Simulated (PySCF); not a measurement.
H$_{4}$GeO$_{4}$, singlet, geometry from GFN2-xTB, atoms displaced at random by about 0.03 Å a coordinate.

Here is a job for PySCF.
```python
from pyscf import gto, scf, dft

mol = gto.M(
    atom='''
O     0.434074    1.414103   -0.994076
Ge   -0.033340   -0.013288    0.020556
O    -1.129729    0.336402    1.260645
O    -0.745441   -1.139579   -1.119739
O     1.487154   -0.599276    0.824157
H    -0.153078    1.652013   -1.593245
H    -0.786352    0.688157    2.001604
H    -1.278055   -1.797173   -0.723628
H     2.237146   -0.569515    0.220660
''',
    basis='sto-3g',
    charge=0,
    spin=0,
    verbose=4,
)

mf = dft.RKS(mol)
mf.xc = 'tpss'
mf.kernel()
g = mf.nuc_grad_method()
grad = g.kernel()
```

### Question
What does this run give for the nuclear repulsion energy, HOMO energy, Mulliken (on the basis functions themselves) charges in atom order, HOMO-LUMO gap, total energy?

### Answer

| Property | Value |
|---|---|
| nuclear repulsion energy | 441.4538 Eh |
| HOMO energy | -1.23 eV |
| Mulliken (on the basis functions themselves) charges in atom order | O1 -0.44, Ge2 0.89, O3 -0.46, O4 -0.41, O5 -0.39, H6 0.22, H7 0.23, H8 0.19, H9 0.17 |
| HOMO-LUMO gap | 5.23 eV |
| total energy | -2352.123612 Ha |
